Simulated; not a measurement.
Computed with an electronic-structure code on PBE0-D4/def2-TZVP structures; ΔE is electronic, products minus reactants. CBS: MP2 limit from def2 TZ/QZ plus the TZ coupled-cluster correction, frozen cores. This one scheme is used for every species. Functionals use def2-TZVPP. def2 core potentials past Kr. For Mo outer-core shells are correlated without core-valence functions, which leaves a few kJ/mol of doubt a bond. Each species was taken in one conformer, which may not be the lowest.

Consider the ligand exchange at a Mo–F bond: `[CH3][Mo](=[O])([F])=[S]` + NH₃ → `[CH3][Mo]([NH2])(=[O])=[S]` + H–F.

(1) Is it downhill or uphill in electronic energy at CCSD(T)/CBS, and by how much? (An estimate is asked.)

(2) What do these levels give: r2SCAN-D4, PBE0-D4, revPBE, HF/def2-SVP, HF/def2-TZVPP, SCS-MP2/def2-TZVPP? (An estimate is asked.)

Largest T1 diagnostic among the species: 0.025, so the coupled-cluster value is less sure than usual.

## Answers

(1) The program gave: Uphill: ΔE = +35.1 kJ/mol.

(2) Computed: r2SCAN-D4 51.9, PBE0-D4 40.9, revPBE 55.4, HF/def2-SVP 48.9, HF/def2-TZVPP 51.4, SCS-MP2/def2-TZVPP 37.7 kJ/mol.

From r2SCAN to r2SCAN0 (25 % exact exchange), in def2-TZVPP and without D4, ΔE moves by −7.3 kJ/mol. At CCSD(T), def2-SVP lies +3.9 kJ/mol from the extrapolated value and def2-TZVPP +0.7 kJ/mol.

Wall times of runs on species here (2 to 10 atoms): PBE0-D4/def2-TZVPP single point (4 runs), 0.15 to 5.5 s each on 2 to 4 threads; PBE0-D4/def2-TZVP vibrational analysis (4 runs), 1.2 s to 1.7 min each on 2 to 4 threads, plus one NVIDIA H100 GPU for one of the runs. They ran on AMD EPYC 7R13 or Arm Neoverse V2 (where recorded). Some hosts and some GPUs were shared, and the program was a development build.
